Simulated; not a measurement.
Reactions of C$_{3}$H$_{8}$FNOSi (`C=C[Si](N)(F)OC`).

Isolated molecules relaxed with PBE0-D4/def2-TZVP; ΔE leaves out vibrations. CCSD(T)/CBS adds triple-zeta CCSD(T) − MP2 to the extrapolated MP2 energy (def2 sets, frozen cores). This one scheme is used for every species. Open shells (•) are unrestricted, without spin–orbit coupling. Each species was taken in one conformer, which may not be the lowest.

Task: Order these by ΔE at CCSD(T)/CBS, lowest first. (Best estimate.)
A. `C=C[Si](N)(F)OC` + SiH₄ → `CO[Si](N)(F)[SiH3]` + `C=C`
B. `C=C[Si](N)(F)OC` + `O[SiH2]O` → `C[SiH](O)O` + `C=C[Si](N)(O)F`
C. `C=C[Si](N)(F)OC` + CH₄ → `CO[Si](C)(N)F` + `C=C`
D. `C=C[Si](N)(F)OC` + NH₃ → `C=C[Si](N)(N)F` + CH₃OH
E. `C=C[Si](N)(F)OC` + `O[SiH3]` → `C=C[Si](N)(F)O[SiH3]` + CH₃OH
F. `C=C[Si](N)(F)OC` → `C[O]`• + `C=C[Si](N)F`•
G. `C=C[Si](N)(F)OC` → `[CH2]` (triplet) + `C=C[Si](N)(O)F`
H. `C=C[Si](N)(F)OC` + HCl → `C=CCl` + `CO[SiH](N)F`

Result: B (-107.8 kJ/mol), E (-17.6 kJ/mol), C (+5.3 kJ/mol), A (+19.5 kJ/mol), D (+45.4 kJ/mol), H (+65.4 kJ/mol), G (+379.1 kJ/mol), F (+542.0 kJ/mol).

Largest T1 diagnostic: 0.023, for `C=C[Si](N)F`•.

Wall-clock times of runs on species here: PBE0-D4/def2-TZVP vibrational analysis (15 runs), 1.5 s to 3.8 min each. They ran on 2 to 4 threads of various AMD EPYC, Arm Neoverse and Intel Xeon processors (where recorded). Some shared hosts; development build.
